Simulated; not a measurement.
Reactions of Cl2H4O2Si2, SMILES `O[SiH](O)[SiH](Cl)Cl`.

Isolated molecules relaxed with PBE0-D4/def2-TZVP; ΔE leaves out vibrations. CCSD(T)/CBS adds triple-zeta CCSD(T) − MP2 to the extrapolated MP2 energy (def2 sets, frozen cores). This one scheme is used for every species. DFT in def2-TZVPP. B3LYP here is the variant with VWN-RPA as its local correlation; programs differ in this. One conformer a species, not always the lowest.

| reaction | PBE0-D4 (kcal/mol) | B3LYP-D4 (kcal/mol) | PBE-D4 (kcal/mol) |
| --- | --- | --- | --- |
| `O[SiH](O)[SiH](Cl)Cl` + H₂ → `O[SiH2][SiH](Cl)Cl` + H₂O | 20.1 | 22.0 | 20.5 |
| `O[SiH](O)[SiH](Cl)Cl` + `C=C[SiH2]N` → `C=C[SiH2]N[SiH](Cl)Cl` + `O[SiH2]O` | -18.5 | -20.6 | -16.4 |
| `O[SiH](O)[SiH](Cl)Cl` → `O[Si]O` + dichlorosilane | 33.0 | 28.6 | 30.4 |
| `O[SiH](O)[SiH](Cl)Cl` + H–F → `F[SiH](Cl)Cl` + `O[SiH2]O` | -32.1 | -35.4 | -30.5 |
| `O[SiH](O)[SiH](Cl)Cl` → `O[Si](Cl)(Cl)O[SiH3]` | -28.5 | -31.8 | -25.5 |
| `O[SiH](O)[SiH](Cl)Cl` + `[OH][AlH2]` → `O[SiH](O)[O][AlH2]` + dichlorosilane | -31.8 | -34.6 | -28.6 |
| `O[SiH](O)[SiH](Cl)Cl` + `S[SiH2]Cl` → `Cl[SiH2]S[SiH](Cl)Cl` + `O[SiH2]O` | -15.9 | -16.6 | -14.7 |
| `O[SiH](O)[SiH](Cl)Cl` + `CN([SiH3])[SiH2]F` → `F[SiH2][SiH](Cl)Cl` + `CN([SiH3])[SiH](O)O` | 1.2 | 1.5 | 1.6 |
| `O[SiH](O)[SiH](Cl)Cl` + `F[SiH2]C[SiH2]Cl` → `O[SiH](O)C[SiH2]F` + `Cl[SiH2][SiH](Cl)Cl` | -4.4 | -4.4 | -4.2 |
| `O[SiH](O)[SiH](Cl)Cl` + H₂ → `O[SiH](O)[SiH2]Cl` + HCl | 20.2 | 20.6 | 21.1 |

(1) Give the CCSD(T)/CBS values in the same order. (An estimate is asked.)

Largest T1 diagnostic: 0.015, for `O[Si]O`.

## Answers

(1) The calculation gave: 21.1, -22.1, 29.1, -36.1, -32.6, -36.4, -17.9, 1.2, -4.4, 20.2 kcal/mol.

Wall-clock times of runs on species here (2 to 15 atoms): PBE-D4/def2-TZVPP single point (24 runs), 0.1 to 14 s each on 2 to 4 threads, plus one NVIDIA H100 GPU for 6 of the runs; PBE0-D4/def2-TZVP vibrational analysis (15 runs), 0.15 s to 5.3 min each on 2 to 4 threads. They ran on various AMD EPYC, Arm Neoverse and Intel Xeon processors (where recorded). Some hosts and some GPUs were shared with other jobs. The program was a development build.
